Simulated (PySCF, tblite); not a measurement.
Isomers of C6H13FOSi. Level: GFN2-xTB in tblite, geometry and Hessian alike; calculated harmonic values, unscaled, isolated species. The method is semi-empirical: single wavenumbers can be off by several per cent or more. Modes of hydrogen on silicon can be 10 to 20 % off. One conformer each.

Electronic energies: PBE0/pcSseg-1 single points on the GFN2-xTB geometries (PySCF, gas phase).

```
                     SMILES  electronic energy, lowest = 0 (kJ/mol)
    C=C(C)[SiH2][C@H](F)OCC                                    38.7
        COC/C(=C\CF)[SiH2]C                                    57.5
     C[SiH2][C@H](CF)OC1CC1                                    70.3
CC(C)[Si@@H](C=O)[C@@H](C)F                                     0.0
      COC/C(C)=C(\[SiH3])CF                                    88.9
```

Task: How do GFN2-xTB zero-point energies change the relative energies?

Result: 
```csv
SMILES,ZPE (kJ/mol),of it from modes above 1550 cm⁻¹,electronic (kJ/mol),"with ZPE, lowest = 0 (kJ/mol)",lowest mode (cm⁻¹),rings
CC(C)[Si@@H](C=O)[C@@H](C)F,462.2,238.0,0.0,0.0,38,0
C=C(C)[SiH2][C@H](F)OCC,455.1,234.4,38.7,31.6,6,0
COC/C(=C\CF)[SiH2]C,453.2,230.9,57.5,48.5,28,0
C[SiH2][C@H](CF)OC1CC1,458.2,226.1,70.3,66.3,42,1
COC/C(C)=C(\[SiH3])CF,452.8,227.4,88.9,79.5,44,0
```

The zero-point energies span 9.4 kJ/mol, from `COC/C(C)=C(\[SiH3])CF` to `CC(C)[Si@@H](C=O)[C@@H](C)F`. The order is unchanged.

Task: And how do the electronic energies of GFN2-xTB itself compare?

Result: `CC(C)[Si@@H](C=O)[C@@H](C)F` 68.3; `C=C(C)[SiH2][C@H](F)OCC` 28.0; `COC/C(=C\CF)[SiH2]C` 40.8; `C[SiH2][C@H](CF)OC1CC1` 25.5; `COC/C(C)=C(\[SiH3])CF` 0.0 kJ/mol, lowest = 0. Against the energies above, taken from the same isomer `CC(C)[Si@@H](C=O)[C@@H](C)F`, the largest difference is 157.2 kJ/mol.

Task: What do entropy and thermal enthalpy add at 298.15 K and 1 bar (rigid rotor, harmonic oscillator, one conformer each)?

Result: 
```csv
SMILES,point group,symmetry number,S (J/(mol K)),H − H(0) (kJ/mol),ZPE + H − H(0) − TS (kJ/mol)
CC(C)[Si@@H](C=O)[C@@H](C)F,C1,1,477.3,36.68,356.6
COC/C(=C\CF)[SiH2]C,C1,1,485.4,36.62,345.1
C[SiH2][C@H](CF)OC1CC1,C1,1,460.3,34.00,355.0
COC/C(C)=C(\[SiH3])CF,C1,1,455.6,34.75,351.8
```

Not tabulated: `C=C(C)[SiH2][C@H](F)OCC` (lowest mode only 6 cm⁻¹).

Wall times with 22 atoms in the input: PBE0/pcSseg-1 NMR shielding in PySCF (5 runs), 45 to 89 s each. They ran on one thread of various Arm Neoverse processors. The times give a sense of scale. The hosts were shared, so the times are rough.
